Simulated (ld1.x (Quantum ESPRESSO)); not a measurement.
# polonium: TM pseudisation with PBE, scalar-relativistic reference atom.

| Item | Value |
| --- | --- |
| Element | polonium |
| Generator | ld1.x (Quantum ESPRESSO) 7.5 |
| Type | norm-conserving Troullier–Martins (Kleinman–Bylander form) |
| Functional | PBE |
| Relativity | scalar-relativistic |
| Frozen core | [Xe] 4f14 5d10 |
| Valence charge | 6 |
| Reference configuration | 6s2 6p3 (charge +1) |
| Partial waves | 6s (bound): rc 1.74 bohr; 6p (bound): rc 2.28 bohr |
| Local potential | all-electron potential smoothed inside 1.46 bohr (lloc = -1) |
| Core correction | none |

Results:

* Cutoffs needed: 30 Ry and 55 Ry (the cutoffs (Ry, on a coarse ladder) from which the occupation-weighted sum of valence levels, in a spherical-Bessel basis at the reference potential, stays within 10 and 1 mRy of its value at 400 Ry)
* Ghost test: ghost states, extra bound levels that the all-electron valence spectrum of the same l lacks: s at -162.8 eV, p at -54.3 eV, d at -39.5 eV; a true bound ghost makes a file unfit for plane-wave use (spherical-Bessel basis up to 400 Ry, 20 bohr box)
* Largest excitation error: +83 meV (all-electron minus pseudo) for 6s2 6p0, out of 7 test configurations

Generation and tests took about 1.6 s on one core of a shared server CPU.
